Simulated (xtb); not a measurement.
xtb input (GFN-FF):

```bash
xtb mol.xyz --gfnff --opt tight --chrg 0 --uhf 0
```
mol.xyz:
```
4

Zr     0.02771711    -0.22005480     0.34240036
O     -0.05811868    -1.65909430    -0.67111565
O      0.70364923     1.37833465    -0.58152725
O     -0.78411610     1.38103364    -0.45935892
```

Output:

```
           -------------------------------------------------
          |                Calculation Setup                |
           -------------------------------------------------

          ==================== Thresholds ====================
          CN  :   150.00000
          rep :   500.00000
          disp:  2500.00000
          HB1 :   250.00000
          HB2 :   450.00000

          Pauling EN used:
          Z : 8  EN :  3.44
          Z :40  EN :  1.33
          electric field strengths (au): 0.000

           -------------------------------------------------
          |           Force Field Initialization            |
           -------------------------------------------------

          distances ...
          ----------------------------------------
          generating topology and atomic info file ...
          pair mat ...
          computing topology distances matrix with Floyd-Warshall algo ...
          making topology EEQ charges ...
          #fragments for EEQ constrain: 1
          ----------------------------------------
          generating topology and atomic info file ...
          pair mat ...
          computing topology distances matrix with Floyd-Warshall algo ...
          making topology EEQ charges ...
          #fragments for EEQ constrain: 1
          rings ...
          # BATM   0
          # H in HB   0
          doing iterative Hueckel for 2 subsystem(s) ...

  atom   neighbors  erfCN metchar sp-hybrid imet pi  qest     coordinates
    1  Zr      3    2.79   0.01         2    2    0   0.555    0.052378   -0.415843    0.647043
    2  O       1    0.98   0.00         2    0    0  -0.274   -0.109828   -3.135234   -1.268225
    3  O       2    1.81   0.00         3    0    1  -0.140    1.329704    2.604675   -1.098927
    4  O       2    1.81   0.00         3    0    1  -0.140   -1.481765    2.609775   -0.868063

          #atoms :   4
          #bonds :   4
          #angl  :   5
          #tors  :   2
          #nmol  :   1
          #optfrag :   1
           -------------------------------------------------
          |                   G F N - F F                   |
          |          A general generic force-field          |
          |                  Version 1.0.3                  |
           -------------------------------------------------
          Number of HB bonds (bound hydrogen)     0
          Number of HB bonds (unbound hydrogen)   0
          Number of XB bonds                      0

 E+G (total)                   0 d,  0 h,  0 min,  0.000 sec
[...]

   *** GEOMETRY OPTIMIZATION CONVERGED AFTER 11 ITERATIONS ***

------------------------------------------------------------------------
 total energy gain   :        -0.0050276 Eh       -3.1549 kcal/mol
 total RMSD          :         0.3263003 a0        0.1727 Å
 total power (kW/mol):        -1.2000047 (step)-8792.4788 (real)
------------------------------------------------------------------------

 ANCopt (total)                0 d,  0 h,  0 min,  0.002 sec
 optimizer setup                ...        0 min,  0.000 sec (  7.056%)
 model hessian                  ...        0 min,  0.000 sec (  8.749%)
 ANC generation                 ...        0 min,  0.000 sec ( 19.524%)
 coordinate transformation      ...        0 min,  0.000 sec (  1.851%)
 single point calculation       ...        0 min,  0.000 sec ( 15.740%)
 optimization log               ...        0 min,  0.000 sec ( 15.813%)
 hessian update                 ...        0 min,  0.000 sec (  1.198%)
 rational function              ...        0 min,  0.000 sec ( 13.741%)

================
 final structure:
================
4
 xtb: 6.7.1 (edcfbbe)
Zr           0.01114341950988       -0.20255173805999        0.14017944076353
O           -0.05096102491324       -1.86130636353047       -0.57948249215467
O            0.75932693614375        1.47059668020869       -0.53041876639994
O           -0.83037777074039        1.47348061138177       -0.39987964220892

 Bond Distances (Angstroems)
 ---------------------------
Zr1-O2=1.8092        Zr1-O3=1.9516        Zr1-O4=1.9516        O2-Zr1=1.8092        O3-Zr1=1.9516        O3-O4=1.5951
O4-Zr1=1.9516        O4-O3=1.5951
 O  O  Rav=1.5951 sigma=0.0000  Rmin=1.5951  Rmax=1.5951     1
 Zr O  Rav=1.9042 sigma=0.0671  Rmin=1.8092  Rmax=1.9516     3

 selected bond angles (degree)
 --------------------
O3-Zr1-O2=131.49               O4-Zr1-O2=131.49               O4-Zr1-O3= 48.24               O4-O3-Zr1= 65.88
O3-O4-Zr1= 65.88

 selected dihedral angles (degree)
 ---------------------------------
O4-O3-Zr1-O2=113.33           O3-O4-Zr1-O2=246.67
           -------------------------------------------------
          |                Final Singlepoint                |
           -------------------------------------------------
         :::::::::::::::::::::::::::::::::::::::::::::::::::::
         ::                     SUMMARY                     ::
         :::::::::::::::::::::::::::::::::::::::::::::::::::::
         :: total energy              -0.657707069849 Eh    ::
         :: gradient norm              0.000040643594 Eh/a0 ::
         ::.................................................::
         :: bond energy               -0.425023491609 Eh    ::
         :: angle energy               0.016878091633 Eh    ::
         :: torsion energy             0.000697439060 Eh    ::
         :: repulsion energy           0.007761750602 Eh    ::
         :: electrostat energy        -0.256807298689 Eh    ::
         :: dispersion energy         -0.001213560847 Eh    ::
         :: HB energy                  0.000000000000 Eh    ::
         :: XB energy                  0.000000000000 Eh    ::
         :: bonded atm energy          0.000000000000 Eh    ::
         :: external energy            0.000000000000 Eh    ::
         :: add. restraining           0.000000000000 Eh    ::
         :: total charge              -0.000000000000 e     ::
         :::::::::::::::::::::::::::::::::::::::::::::::::::::

           -------------------------------------------------
          |                Property Printout                |
           -------------------------------------------------

molecular dipole:
                 x           y           z       tot (Debye)
 q only:        0.090      -0.298       1.102       2.910
           -------------------------------------------------
          |                Geometry Summary                 |
           -------------------------------------------------

      molecular mass/u    :      139.2218564
   center of mass at/Å    :       -0.0067200      -0.0082876      -0.0816533
  moments of inertia/u·Å² :        0.3313382E+02   0.1417479E+03   0.1493199E+03
rotational constants/cm⁻¹ :        0.5087741E+00   0.1189269E+00   0.1128961E+00

 * 3 selected distances

     #   Z          #   Z                                           value/Å
     1  40 Zr       2   8 O                                       1.8092092 (min)
     1  40 Zr       3   8 O                                       1.9516421
     1  40 Zr       4   8 O                                       1.9516421 (max)

 * 1 distinct bonds (by element types)

   Z      Z             #   av. dist./Å        max./Å        min./Å
   8 O   40 Zr          3     1.9041644     1.9516421     1.8092092

optimized geometry written to: xtbopt.xyz

           -------------------------------------------------
          | TOTAL ENERGY               -0.657707069849 Eh   |
          | GRADIENT NORM               0.000040643594 Eh/α |
           -------------------------------------------------
########################################################################
[WARNING] Runtime exception occurred
-1- gfnff_setup: Could not read topology file.
########################################################################

------------------------------------------------------------------------
------------------------------------------------------------------------
Note: The following floating-point exceptions are signalling: IEEE_UNDERFLOW_FLAG IEEE_DENORMAL
normal termination of xtb
 total:
 SCF:
 ANC optimizer:
```
